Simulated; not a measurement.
A set of 12 reactions (ligand exchange), with CCSD(T)/CBS values in kJ/mol:

```tsv
reaction	ΔE
`F[SiH2]B1CO[SiH2]1` + `OC[SeH]` → `F[SiH2]OC[SeH]` + `B1CO[SiH2]1`	-122.8
`CCN[SiH3]` + `C[O][Hf]([NH2])([OH])[OH]` → `C[O][Hf]([NH2])([OH])[O][SiH3]` + `CCN`	-73.4
`BO[SiH2]F` + `C#CS` → `BSC#C` + `O[SiH2]F`	70.4
`C=C=C[SiH3]` + `[OH][Al]([OH])[OH]` → `[OH][Al]([OH])[O][SiH3]` + `C=C=C`	-95.4
`[SiH3][SiH]1NCS1` + `CC(N)S` → `CC(S)N[SiH3]` + `C1N[SiH2]S1`	-55.8
`C[SiH2]S[SiH](C)Cl` + `O[SiH3]` → `C[SiH2]O[SiH3]` + `C[SiH](S)Cl`	-40.1
`[NH2][AlH][CH]=O` + HBr → `[NH2][AlH][Br]` + `C=O`	-186.8
`O[SiH](O)[Si](F)(Cl)Cl` + `O[SiH](S)Cl` → `O[SiH](O)S[SiH](O)Cl` + `F[SiH](Cl)Cl`	-97.9
`[SiH3][CH2][AlH][SiH3]` + `[OH][GeH]` → `[SiH3][O][GeH]` + `[CH3][AlH][SiH3]`	-83.4
`[Cl][GeH2][GeH3]` + `CBS` → `CB[S][GeH3]` + `[Cl][GeH3]`	-8.4
`O=C=[N][Ga]([Cl])[Cl]` + HI → `[Cl][Ga]([Cl])[I]` + `N=C=O`	-53.7
`[SiH3]C[O][SnH3]` + `O[SiH](O)Br` → `O[SiH](Br)O[SiH3]` + `C[O][SnH3]`	-118.5
```

Isolated molecules relaxed with PBE0-D4/def2-TZVP; ΔE leaves out vibrations. CCSD(T)/CBS adds triple-zeta CCSD(T) − MP2 to the extrapolated MP2 energy (def2 sets, frozen cores). This one scheme is used for every species. DFT in def2-TZVPP. B3LYP here is the variant with VWN-RPA as its local correlation; programs differ in this. Elements past krypton have def2 core potentials. For Br, Ga, Ge, Hf, I, Se, Sn outer-core shells are correlated without core-valence functions, which leaves a few kJ/mol of doubt a bond. Scalar relativity is left out up to krypton. Each species was taken in one conformer, which may not be the lowest.

(1) Give the mean, mean absolute and largest difference (level minus CCSD(T)/CBS, kJ/mol) for: PBE0-D4, PBE, r2SCAN, PBE0, B3LYP, HF/def2-TZVPP, MP2/def2-TZVPP, SCS-MP2/def2-TZVPP, CCSD/def2-TZVPP, HF/def2-QZVPP, SCS-MP2/def2-QZVPP, HF/CBS(def2), MP2/CBS(def2), CCSD/CBS(def2). (Estimate.)

The largest T1 diagnostic in the set is 0.018, for `N=C=O` (customary mark 0.02).

CCSD(T)/CBS is a level of theory with its own doubt, and the functionals carry their triple-zeta basis error, so these figures describe this set and don't rank the functionals.

## Answers

(1) Computed: 
| level | mean | mean absolute | largest |
| --- | --- | --- | --- |
| PBE0-D4 | 4.8 | 9.3 | -19.8 |
| PBE | 8.6 | 14.8 | -27.8 |
| r2SCAN | 0.2 | 4.3 | -18.5 |
| PBE0 | 4.6 | 8.8 | -18.5 |
| B3LYP | 1.8 | 6.6 | 18.0 |
| HF/def2-TZVPP | -6.6 | 21.3 | 76.6 |
| MP2/def2-TZVPP | -4.5 | 5.5 | -18.4 |
| SCS-MP2/def2-TZVPP | -4.2 | 5.8 | -10.2 |
| CCSD/def2-TZVPP | -0.1 | 4.8 | 15.8 |
| HF/def2-QZVPP | -7.4 | 22.3 | 77.3 |
| SCS-MP2/def2-QZVPP | -4.5 | 5.6 | -10.4 |
| HF/CBS(def2) | -7.5 | 22.4 | 77.4 |
| MP2/CBS(def2) | -4.8 | 6.6 | -19.7 |
| CCSD/CBS(def2) | -0.4 | 3.5 | 14.5 |

Wall times of runs on species here (2 to 16 atoms): PBE0-D4/def2-TZVPP single point (48 runs), 0.35 to 13 s each on 2 to 4 threads, plus one NVIDIA H100 GPU for 5 of the runs; CCSD(T)/def2-QZVPP single point (9 runs), 2 s to 2.2 min each on 2 to 4 threads, plus one NVIDIA H100 GPU for 3 of the runs; PBE0-D4/def2-TZVP relaxation (48 runs), 2 s to 4.5 min each on 2 to 4 threads, plus one NVIDIA H100 GPU for 6 of the runs; PBE0-D4/def2-TZVP vibrational analysis (39 runs), 3.5 s to 6.1 min each on 2 to 4 threads, plus one NVIDIA H100 GPU for 2 of the runs. They ran on various AMD EPYC, Arm Neoverse and Intel Xeon processors (where recorded). Some hosts and some GPUs were shared with other jobs. The program was a development build.
